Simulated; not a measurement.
# Molecular dynamics of CH$_{11}$NOSi

Input file:

```yaml
crystal:
  periodic: [false, false, false]
  atoms:
    - { symbol: Si, position_ang: [0.3329, 0.9704, -0.9145] }
    - { symbol: C, position_ang: [1.466, -0.6419, 0.0061] }
    - { symbol: H, position_ang: [-0.0543, 0.0109, -1.9825] }
    - { symbol: H, position_ang: [0.5052, 1.7406, 0.3658] }
    - { symbol: H, position_ang: [0.8098, 2.0597, -1.7971] }
    - { symbol: H, position_ang: [-1.5941, 0.0098, 0.3179] }
    - { symbol: O, position_ang: [-1.6957, 0.9657, -0.5252] }
    - { symbol: H, position_ang: [0.1673, -0.7788, 0.5136] }
    - { symbol: "N", position_ang: [-1.0437, -0.9595, 1.0571] }
    - { symbol: H, position_ang: [1.8277, -0.6752, 1.0371] }
    - { symbol: H, position_ang: [1.4389, -1.6469, -0.4169] }
    - { symbol: H, position_ang: [2.3068, -0.1766, -0.5161] }
    - { symbol: H, position_ang: [-1.9533, 1.7533, -0.0517] }
    - { symbol: H, position_ang: [-1.4511, -1.8592, 0.8592] }
    - { symbol: H, position_ang: [-1.0622, -0.7723, 2.0473] }
magnetization:
  spin_polarized: true
basis:
  gaussian: { orbitals: "6-31G" }
hamiltonian:
  xc: b3lyp
  dispersion: d4
md:
  timestep: 0.5
  n_steps: 150
  ensemble: nve
  temperature: 1000.0
  initial_velocities: maxwell_boltzmann
  seed: 841501
```

Launched with:

```bash
$ dft run input.yaml --threads 1 --pin off --max-ram 2048MiB --backend cpu --events-out ev --progress --plain --runs-dir out
```

It starts from a rough guess of a transition structure, not a stationary point.

Output, in part (step lines, the closing report, with atoms numbered from 0):

```
md step     0: t =     0.00 fs  T =  1000.0 K  F+E_penalty+E_count = -12626.53207735 eV  E_kin = 1.680380 eV  conserved = -12624.85169736 eV  (26 SCF iters)
[... lines left out ...]
Total energy: -12627.82101559 eV, -464.0638628783 hartree
Atom 0 at     1.200917     1.105636    -1.275262 Å, force    -2.555669     0.044255     1.350223 eV/Å
Atom 1 at     2.046192    -0.326578    -0.398643 Å, force     2.405912     0.268195     1.662150 eV/Å
Atom 2 at     0.016369     0.364459    -1.967910 Å, force     0.379119     0.772511     0.354038 eV/Å
Atom 3 at     0.791039     1.806924     0.126873 Å, force     0.025205     0.234388    -1.748461 eV/Å
Atom 4 at     1.818956     1.939278    -2.411031 Å, force     0.267283    -0.291537     0.776808 eV/Å
Atom 5 at    -2.540114     0.254685     0.457424 Å, force     0.573449    -0.514847    -0.119485 eV/Å
Atom 6 at    -2.775327     0.961930    -0.180928 Å, force    -0.022229    -0.318761     0.159772 eV/Å
Atom 7 at    -1.825517    -1.178967     2.582190 Å, force    -0.035282     1.151191     3.103872 eV/Å
Atom 8 at    -1.857699    -1.467388     1.677193 Å, force    -0.499073     1.889861    -0.701402 eV/Å
Atom 9 at     3.046641     0.046548     0.011768 Å, force    -1.323510    -0.170665     0.448502 eV/Å
Atom 10 at     1.507756    -0.964511     0.389962 Å, force     0.506164     1.281885    -1.373418 eV/Å
Atom 11 at     2.468468    -0.895390    -1.164917 Å, force     0.230944    -2.147102    -1.436544 eV/Å
Atom 12 at    -3.255502     1.608086     0.353961 Å, force    -0.306964     0.681536     0.019182 eV/Å
Atom 13 at    -1.052449    -1.873621     1.391205 Å, force     2.821984    -1.509334    -1.480792 eV/Å
Atom 14 at    -2.686047    -1.850048     1.400461 Å, force    -2.467334    -1.371577    -1.014446 eV/Å
Dipole moment:     0.063872    -0.433831     0.675242 e Å
```

The steps, from the saved trajectory:

| time (fs) | T (K) | potential energy less start (eV) | conserved less start (meV/atom) |
| --- | --- | --- | --- |
| 0.0 | 1000 | 0.000 | 0.00 |
| 2.5 | 903 | 0.168 | 0.35 |
| 5.0 | 1039 | -0.080 | -0.95 |
| 7.5 | 963 | 0.048 | -0.91 |
| 10.0 | 893 | 0.183 | 0.22 |
| 12.5 | 1010 | -0.015 | 0.11 |
| 15.0 | 1104 | -0.184 | -0.63 |
| 17.5 | 1345 | -0.594 | -0.97 |
| 20.0 | 1084 | -0.138 | 0.16 |
| 22.5 | 1125 | -0.207 | 0.17 |
| 25.0 | 1353 | -0.601 | -0.57 |
| 27.5 | 1570 | -0.968 | -0.61 |
| 30.0 | 1553 | -0.930 | -0.05 |
| 32.5 | 1461 | -0.772 | 0.17 |
| 35.0 | 1517 | -0.873 | -0.35 |
| 37.5 | 1645 | -1.091 | -0.45 |
| 40.0 | 1485 | -0.814 | 0.00 |
| 42.5 | 1560 | -0.939 | 0.18 |
| 45.0 | 1887 | -1.493 | -0.19 |
| 47.5 | 1882 | -1.484 | -0.13 |
| 50.0 | 1755 | -1.268 | -0.02 |
| 52.5 | 1669 | -1.123 | 0.12 |
| 55.0 | 1793 | -1.338 | -0.32 |
| 57.5 | 1458 | -0.766 | 0.22 |
| 60.0 | 1594 | -0.998 | -0.02 |
| 62.5 | 1699 | -1.174 | 0.03 |
| 65.0 | 2003 | -1.694 | -0.57 |
| 67.5 | 1957 | -1.612 | -0.20 |
| 70.0 | 1863 | -1.450 | 0.06 |
| 72.5 | 1668 | -1.122 | 0.09 |
| 75.0 | 1761 | -1.289 | -0.66 |

The run went to its last step. The conserved energy stayed within 0.97 meV per atom of its start (net change -0.66 meV per atom), so the integration is sound. The system heated up, since it started high on the potential surface and ran downhill. A run of 0.075 ps of so small a system gives no equilibrium averages. The orbitals stay closed-shell, which can raise the energy where a bond breaks towards radicals; this wasn't checked here. Limits of this set-up: no polarisation functions.

The step under study would form Si1–O7, H6–N9, C2–H8 and break Si1–C2, H6–O7, H8–N9. These pairs go: Si1–O7 2.07 → 4.13 Å, H6–N9 1.34 → 2.22 Å, C2–H8 1.40 → 4.96 Å, Si1–C2 2.18 → 1.88 Å, H6–O7 1.28 → 0.98 Å, H8–N9 1.34 → 0.95 Å. In the last frame they stand as before the step (other bonds may differ from the relaxed reactants and products). It ends as CH6Si + H2O + H3N. Pairs count as bonded within 1.25 times the sum of covalent radii (0.12 Å more for H–H).

Last frame:

```xyz
15
Properties=species:S:1:pos:R:3
Si 1.201 1.106 -1.275
C 2.046 -0.327 -0.399
H 0.016 0.364 -1.968
H 0.791 1.807 0.127
H 1.819 1.939 -2.411
H -2.540 0.255 0.457
O -2.775 0.962 -0.181
H -1.825 -1.179 2.582
N -1.858 -1.467 1.677
H 3.047 0.046 0.012
H 1.508 -0.965 0.390
H 2.469 -0.895 -1.165
H -3.256 1.608 0.354
H -1.052 -1.874 1.391
H -2.686 -1.850 1.401
```

Run time: 14 min on 1 thread of Arm Neoverse V1, with other jobs on the host, peak memory 0.2 GiB.
